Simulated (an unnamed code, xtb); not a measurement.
Two structures of C2H5AlGa

Structure I is a doublet given by its coordinates and structure II is `[CH2]1[CH2][Ga][AlH]1`, a doublet. Both are isolated molecules in the gas phase, relaxed with B3LYP/6-31G*.

I (Å):

```xyz
9

C     0.1176    1.0480    1.8436
C     0.8392   -0.0129    1.4414
Al    1.1880   -0.4095   -0.4323
Ga    2.5411   -0.4865   -2.6550
H    -0.0640    1.2711    2.8961
H    -0.3313    1.7499    1.1412
H     1.2501   -0.6524    2.2268
H     1.5684   -1.8669   -1.0824
H     0.5274    0.3609   -1.7126
```

Close contacts (Å): C1–C2 1.34, C2–Al3 1.95, Al3–Ga4 2.60, C1–H5 1.09, C1–H6 1.09, C2–H7 1.09, Al3–H8 1.64, Al3–H9 1.63.

II (Å):

```json
{"atom": "C", "x (Å)": "0.4093", "y (Å)": "0.0543", "z (Å)": "0.7299"}
{"atom": "C", "x (Å)": "1.2829", "y (Å)": "1.2707", "z (Å)": "0.8110"}
{"atom": "Al", "x (Å)": "0.8235", "y (Å)": "-1.3093", "z (Å)": "-0.8489"}
{"atom": "Ga", "x (Å)": "2.7809", "y (Å)": "0.1750", "z (Å)": "-0.1788"}
{"atom": "H", "x (Å)": "0.2986", "y (Å)": "-0.4895", "z (Å)": "1.6719"}
{"atom": "H", "x (Å)": "-0.5879", "y (Å)": "0.2804", "z (Å)": "0.3154"}
{"atom": "H", "x (Å)": "1.6057", "y (Å)": "1.5640", "z (Å)": "1.8106"}
{"atom": "H", "x (Å)": "0.9460", "y (Å)": "2.1322", "z (Å)": "0.2345"}
{"atom": "H", "x (Å)": "0.0290", "y (Å)": "-2.7024", "z (Å)": "-0.8868"}
```

Runs give these differences E(II) − E(I): GFN2-xTB +5.2 kcal/mol; HF/STO-3G −72.7 kcal/mol (at GFN2-xTB geometries); r2SCAN-D4/def2-SVP −1.2 kcal/mol (at GFN2-xTB geometries).

**Question.** Estimate which is lower in electronic energy at CCSD(T)/def2-SVP, and by roughly how much.

**Answer.** The CCSD(T)/def2-SVP calculation puts structure I lower, by 2.2 kcal/mol.

How the difference moves with the method:

| level | geometry | E(II) − E(I) (kcal/mol) | departure from the last row (kcal/mol) | job, with rough time for the two |
| --- | --- | --- | --- | --- |
| GFN2-xTB | GFN2-xTB | +5.2 | +3.0 | optimisation |
| HF/STO-3G | GFN2-xTB | −72.7 | −75.0 | single point, 17 s |
| r2SCAN-D4/def2-SVP | GFN2-xTB | −1.2 | −3.4 | single point, 8.7 s |
| B3LYP/6-31G* | B3LYP/6-31G* | +3.2 | +1.0 | optimisation, 2.6 min |
| HF/def2-SVP | B3LYP/6-31G* | +12.1 | +9.9 | part of the CCSD(T) run |
| MP2/def2-SVP | B3LYP/6-31G* | −3.4 | −5.6 | part of the CCSD(T) run |
| CCSD(T)/def2-SVP | B3LYP/6-31G* | +2.2 |  | single point, 67 s |

HF/STO-3G, r2SCAN-D4/def2-SVP, MP2/def2-SVP put the two in the other order. The largest departure from CCSD(T)/def2-SVP is that of HF/STO-3G, 75.0 kcal/mol.

With harmonic frequencies from B3LYP/6-31G* (ideal gas, rigid rotor, one conformer each, 298.15 K, 1 atm): on the last row, ΔE + ΔZPE = +4.8 kcal/mol. A mode under 50 cm⁻¹ makes harmonic enthalpies and free energies unreliable, so none is given.

Open shells are spin-unrestricted, with notable spin contamination under HF/STO-3G, HF/def2-SVP, MP2/def2-SVP, CCSD(T)/def2-SVP. The correlated steps freeze 16 core orbitals; the filled d shell of Ga is correlated, in a basis made for valence electrons. Programs: unnamed code, xtb 6.7.1; the last row on 2 threads of Intel(R) Xeon(R) Platinum 8488C (Sapphire Rapids) on a shared host.
